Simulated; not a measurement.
Harmonic frequencies (cm⁻¹) at PBE0-D4/def2-TZVP from the program: 50, 67, 106, 128, 311, 398, 460, 524, 584, 684, 764, 810, 871, 888, 929, 950, 952, 1012, 1054, 1204, 1304, 1360, 1417, 1448, 1459, 2220, 2224, 2231, 3036, 3059, 3106, 3123, 3144.

Each molecule was computed in one conformer, which needn't be the lowest.

(1) Which molecule is it?
A. `CB(C)[SiH2]F`
B. `CB(F)C[SiH3]`
C. `BC(C)(F)[SiH3]`
D. `CBC[SiH2]F`

## Answers

(1) B.

Wall times of runs on species here: PBE0-D4/def2-TZVP vibrational analysis (4 runs), 74 s to 3.2 min each. They ran on 4 threads of various AMD EPYC, Arm Neoverse and Intel Xeon processors. Shared hosts; development build.
